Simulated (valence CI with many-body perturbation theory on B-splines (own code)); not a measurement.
E1 transitions of Fr⁶⁺

Computed by configuration interaction combined with many-body perturbation theory (CI+MBPT): three valence electrons over a frozen Dirac-Fock core [Xe] 4f14 5d10, radial functions for each j: 11 s, 11 p, 9 d, 7 f, 5 g, 2 h, 1 i, with the one-electron correlation potential Σ1, the two-electron term Σ2, the three-electron term Σ3, Breit, model QED; selected CI, second order for the rest, scaled by the run's own slope (own B-spline code, finite nucleus).

Against measured spectra of neutral and singly charged lanthanides and actinides this method errs by a few hundred cm⁻¹ within a configuration and by up to about 5,000 between configurations. No measured levels were compared; by estimate levels hold to about 250 cm⁻¹ or 0.2 % of their energy and the worst to 1 %, as in measured heavy ions of charge 2 to 7; those with d or f electrons hold less well. Core correlation moves these levels by up to 15000 cm⁻¹, and in measured spectra 5 to 20 % of such shifts remained as error; rates that hang on mixing are uncertain with them. The list stops below the first excitations out of the core.

Lines 1 to 50 of 113 in falling wavelength, among levels below 332120 cm⁻¹, chosen from the strongest by gf and those to the six lowest levels. Wavelengths and rates use the calculated energies, so an error of 500 cm⁻¹ moves a line at 18440 Å by 9.2 % and its rate by three times that or more. Electric multipoles are in the length gauge, E1 and E2 with the static RPA response of the core. Weak lines are less certain than strong ones. Lines between different terms over intervals too small for the method are left out, as are lines whose strength nearly cancels. The highest levels of a list are the least certain.

Levels are named by their leading jj configuration (3d3/2^4 stands for four electrons in 3d with j = 3/2), which in mixed levels can hold well under half, so a name can repeat and another be missing. Letters in brackets count levels of one name in rising energy.

```tsv
λ vac (Å)	Upper	Lower	A (s⁻¹)	S (a.u.)
18440	(6s^2 7p3/2) J=3/2	(5f5/2 6s 6p1/2) J=5/2 [b]	5.90e+03	7.30e-02
14420	(6s 6p1/2 6d3/2) J=5/2	(5f7/2 6s 6p1/2) J=7/2 [b]	2.46e+04	2.18e-01
13870	(6s 6p1/2 6d3/2) J=5/2	(5f5/2 6s 6p1/2) J=5/2 [b]	2.55e+04	2.02e-01
10280	(5f7/2 6s 6p1/2) J=5/2	(6p1/2^2 6p3/2) J=3/2	1.61e+04	5.19e-02
9352	(5f5/2 6s 6p1/2) J=3/2	(6p1/2^2 6p3/2) J=3/2	2.15e+03	3.47e-03
9315	(6s 6p1/2 6d3/2) J=3/2	(5f5/2 6s 6p1/2) J=3/2	7.46e+04	1.19e-01
8545	(6s 6p1/2 6d3/2) J=3/2	(5f7/2 6s 6p1/2) J=5/2	5.64e+03	6.94e-03
8330	(6s 6p3/2^2) J=5/2	(5f7/2 6s^2) J=7/2	9.38e+05	1.60e+00
7109	(6s 6p3/2^2) J=5/2	(5f5/2 6s^2) J=5/2	8.15e+04	8.68e-02
6862	(6s^2 7p3/2) J=3/2	(5f5/2 6s 6p1/2) J=3/2	3.13e+04	1.99e-02
6435	(6s^2 7p3/2) J=3/2	(5f7/2 6s 6p1/2) J=5/2	1.01e+05	5.31e-02
6112	(6s 6p1/2 6d3/2) J=5/2	(5f5/2 6s 6p1/2) J=3/2	3.53e+04	2.39e-02
5771	(6s 6p1/2 6d3/2) J=5/2	(5f7/2 6s 6p1/2) J=5/2	6.03e+05	3.43e-01
5270	(5f5/2 6s^2) J=5/2	(6s 6p1/2 6p3/2) J=3/2 [b]	1.22e+06	5.29e-01
5039	(5f5/2 6s 6p1/2) J=5/2 [b]	(6p1/2^2 6p3/2) J=3/2	2.13e+06	8.06e-01
5035	(6s 6p1/2 6d3/2) J=5/2	(5f5/2 6s 6p1/2) J=7/2	5.78e+06	2.18e+00
4304	(6s 6p1/2 6d3/2) J=3/2	(5f5/2 6s 6p1/2) J=5/2 [a]	2.37e+07	3.73e+00
4214	(6s^2 6d3/2) J=3/2	(5f5/2 6s^2) J=5/2	1.86e+07	2.75e+00
4073	(6s 6p1/2 6d3/2) J=5/2	(5f7/2 6s 6p1/2) J=7/2 [a]	1.21e+07	2.41e+00
3694	(6s^2 7p3/2) J=3/2	(5f5/2 6s 6p1/2) J=5/2 [a]	5.54e+04	5.52e-03
3465	(6s 6p1/2 6d3/2) J=5/2	(5f5/2 6s 6p1/2) J=5/2 [a]	1.37e+06	1.68e-01
2952	(5f5/2 6s^2) J=5/2	(6s 6p1/2 6p3/2) J=5/2	2.43e+05	1.85e-02
2873	(6s^2 6d5/2) J=5/2	(5f7/2 6s^2) J=7/2	4.37e+07	3.07e+00
2783	(5f7/2 6s^2) J=7/2	(6s 6p1/2 6p3/2) J=5/2	3.69e+06	3.14e-01
2712	(6s^2 6d5/2) J=5/2	(5f5/2 6s^2) J=5/2	2.17e+06	1.28e-01
2497	(6p1/2^2 6p3/2) J=3/2	(6s^2 7s) J=1/2	6.15e+05	1.89e-02
2223	(5f5/2 6s^2) J=5/2	(6s 6p1/2 6p3/2) J=3/2 [a]	6.44e+05	2.10e-02
2139	(6s^2 7p1/2) J=1/2	(6s^2 7s) J=1/2	5.03e+08	4.85e+00
2115	(6s 6p3/2^2) J=3/2	(5f5/2 6s^2) J=5/2	4.93e+06	9.21e-02
1775	(6p1/2^2 6p3/2) J=3/2	(6s 6p3/2^2) J=3/2	2.30e+06	2.53e-02
1701	(6p1/2^2 6p3/2) J=3/2	(6s 6p3/2^2) J=1/2	3.78e+05	3.67e-03
1627	(6s 6p1/2 6d3/2) J=3/2	(6s^2 7s) J=1/2	3.39e+06	2.88e-02
1592	(6s 6p1/2^2) J=1/2	(6s^2 6p3/2) J=3/2	4.50e+06	1.79e-02
1586	(6s^2 7p1/2) J=1/2	(6s 6p3/2^2) J=3/2	5.57e+07	2.19e-01
1531	(6s^2 7p3/2) J=3/2	(6s^2 7s) J=1/2	1.27e+09	8.98e+00
1527	(6s^2 7p1/2) J=1/2	(6s 6p3/2^2) J=1/2	5.77e+07	2.03e-01
1498	(6p1/2^2 6p3/2) J=3/2	(6s^2 6d5/2) J=5/2	1.80e+06	1.20e-02
1286	(6s 6p1/2 6d3/2) J=3/2	(6s 6p3/2^2) J=3/2	1.69e+06	7.10e-03
1252	(6p1/2^2 6p3/2) J=3/2	(6s^2 6d3/2) J=3/2	1.66e+06	6.44e-03
1247	(6s 6p1/2 6d3/2) J=3/2	(6s 6p3/2^2) J=1/2	5.27e+05	2.02e-03
1225	(6s^2 7p3/2) J=3/2	(6s 6p3/2^2) J=3/2	5.72e+06	2.08e-02
1199	(6s 6p1/2 6d3/2) J=5/2	(6s 6p3/2^2) J=3/2	8.05e+05	4.11e-03
1190	(6s^2 7p3/2) J=3/2	(6s 6p3/2^2) J=1/2	1.09e+08	3.63e-01
1155	(6s^2 7p1/2) J=1/2	(6s^2 6d3/2) J=3/2	1.99e+09	3.02e+00
1134	(6s 6p1/2 6d3/2) J=3/2	(6s^2 6d5/2) J=5/2	6.18e+06	1.78e-02
1117	(6p1/2^2 6p3/2) J=3/2	(6s 6p3/2^2) J=5/2	4.54e+06	1.25e-02
1087	(6s^2 7p3/2) J=3/2	(6s^2 6d5/2) J=5/2	1.54e+09	3.90e+00
1066	(6s 6p1/2 6d3/2) J=5/2	(6s^2 6d5/2) J=5/2	7.58e+05	2.72e-03
1002	(5f5/2 6s 6p1/2) J=5/2 [a]	(5f7/2 6s^2) J=7/2	5.46e+06	1.63e-02
986.9	(6s 6p1/2 6d3/2) J=3/2	(6s^2 6d3/2) J=3/2	5.94e+06	1.13e-02
```

The run behind this took 2.2 min (wall time) on one thread of Intel Xeon at 2.3 GHz. The host was shared, so the time is rough.
